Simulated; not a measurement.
Values are calculated unless marked as measured or tabulated.
Ta III, 71 electrons, occupied as [Kr] 4d10 4f14 5s1.5 5p6 5d3.5 (fractional occupations, a model configuration).

Level of theory: scalar-relativistic Kohn-Sham, PBE, spin-polarised, spherical densities, finite nucleus; open shells are filled with parallel spins first (spin-orbit coupling, left out, can overturn this in heavy ions); Fermi nuclear charge, rms radius 5.3507 fm (a radial shooting solver on a logarithmic mesh with Libxc functionals).

Energy parts (hartree):
part                       energy
total                 -15600.2234
kinetic                17134.2723
electron-nucleus      -38478.2347
Hartree                 6058.4225
exchange-correlation    -314.6834

Orbitals (lengths in bohr, moments of r in powers of bohr; <r^-3> diverges for s and p1/2):
| orbital | occ. | eigenvalue (hartree) | <r^-3> | <1/r> | <r> |
|---|---|---|---|---|---|
| 1s up | 1 | -2475.607 | - | 85.40 | 0.01867 |
| 1s down | 1 | -2475.605 | - | 85.40 | 0.01867 |
| 2s up | 1 | -425.8962 | - | 19.96 | 0.07896 |
| 2s down | 1 | -425.8891 | - | 19.96 | 0.07896 |
| 2p up | 3 | -373.3936 | 18740 | 18.15 | 0.07057 |
| 2p down | 3 | -373.3877 | 18740 | 18.15 | 0.07056 |
| 3s up | 1 | -98.06031 | - | 7.388 | 0.2048 |
| 3s down | 1 | -98.05774 | - | 7.387 | 0.2048 |
| 3p up | 3 | -82.43724 | 4158 | 6.836 | 0.2049 |
| 3p down | 3 | -82.43439 | 4158 | 6.836 | 0.2049 |
| 3d up | 5 | -64.18511 | 537.4 | 6.463 | 0.1856 |
| 3d down | 5 | -64.18031 | 537.4 | 6.463 | 0.1856 |
| 4s up | 1 | -20.50819 | - | 3.134 | 0.4588 |
| 4s down | 1 | -20.50123 | - | 3.134 | 0.4588 |
| 4p up | 3 | -15.38205 | 959.2 | 2.851 | 0.4877 |
| 4p down | 3 | -15.37510 | 959.1 | 2.851 | 0.4876 |
| 4d up | 5 | -8.81387 | 105.6 | 2.532 | 0.5232 |
| 4d down | 5 | -8.80491 | 105.7 | 2.533 | 0.5228 |
| 5s up | 1 | -3.33755 | - | 1.212 | 1.100 |
| 5s down | 0.5 | -3.26400 | - | 1.222 | 1.093 |
| 5p up | 3 | -2.10219 | 132.9 | 1.016 | 1.287 |
| 5p down | 3 | -2.01121 | 136.5 | 1.026 | 1.278 |
| 4f up | 7 | -1.55697 | 17.25 | 2.001 | 0.6397 |
| 4f down | 7 | -1.53663 | 17.44 | 2.014 | 0.6327 |
| 5d up | 3.5 | -0.73809 | 6.924 | 0.6682 | 1.926 |
| 6s up | 0 | -0.71372 | - | 0.4499 | 2.825 |
| 5d down | 0 | -0.63443 | 6.891 | 0.6634 | 1.952 |
| 6s down | 0 | -0.62952 | - | 0.4413 | 2.864 |
| 6p up | 0 | -0.48410 | 16.23 | 0.3569 | 3.534 |

The highest occupied level is 5d up at -20.085 eV. The electron density at the nucleus is 1.394e+06 e/bohr^3 (large components only). The spin density at the nucleus is 364.0 e/bohr^3 (1s 1.1, 2s -0.6, 3s 0.5, 4s 1.1, 5s 361.9). Summed over all electrons, <r^2> = 41.71 bohr^2, which gives a Langevin (diamagnetic) susceptibility term of -33 x 10^-6 cm^3/mol. The density falls to 0.001 e/bohr^3 at r = 3.74 bohr. Spin moment in Bohr magnetons: 4.

Timing: the run behind this took 0.41 s of wall time on one thread (processor not recorded).
